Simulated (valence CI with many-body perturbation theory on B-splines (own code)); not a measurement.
**At80+: key properties**

Calculated by valence CI with perturbative core correlation (CI+MBPT): three valence electrons over a frozen Dirac-Fock core [He], radial functions for each j: 11 s, 11 p, 9 d, 7 f, 5 g, 2 h, 1 i, with the one-electron correlation potential Σ1, the two-electron term Σ2, the three-electron term Σ3, Breit, model QED; selected CI, second order for the rest (own B-spline code, finite nucleus).

No measured spectrum was set against this ion. As an estimate, large intervals hold to a few tenths of a per cent, small ones and those within an open d or f shell to about a per cent.

Levels are named by their leading jj configuration (3d3/2^4 stands for four electrons in 3d with j = 3/2), which in mixed levels can hold well under half, so a name can repeat and another be missing.

Rates and lifetimes use the calculated energies. Strong lines usually hold to 10 to 20 %, long lifetimes can be off by a factor of two.

Question: What is the ground level?

Answer: (2s^2 2p1/2) J=1/2, composition 100 % 2s²2p ²P°, g = 0.596.

Question: What are the static dipole polarisabilities of the lowest levels?

Answer: (2s^2 2p1/2) J=1/2 7.38e-05 bohr³, of which the core gives 1.10e-07.

Question: How well does LS coupling describe the low levels?

Answer: Among the lowest 20 levels the leading LS term, summed over configurations, holds 76 % on average. For single configurations the figures are 75 % in LS and 99 % in jj coupling. Terms mix most in the J = 1/2 level at 349 eV, where the leading one holds 48 %.

Question: Among levels below 19528 eV, which E1 lines absorb most strongly from the ground level?

Answer: to (2s^2 3d3/2) J=3/2 at 0.07840 nm, f = 0.524; to (2s 2p1/2 2p3/2) J=3/2 at 0.3909 nm, f = 0.223; to (2s 2p1/2 3p1/2) J=3/2 at 0.08173 nm, f = 0.190.

Question: Where does the other parity begin?

Answer: At (2s 2p1/2^2) J=1/2, 349 eV.

The run behind this needed 84 s on one thread of AMD EPYC 9R45 (Zen 5). The host was shared with other jobs.
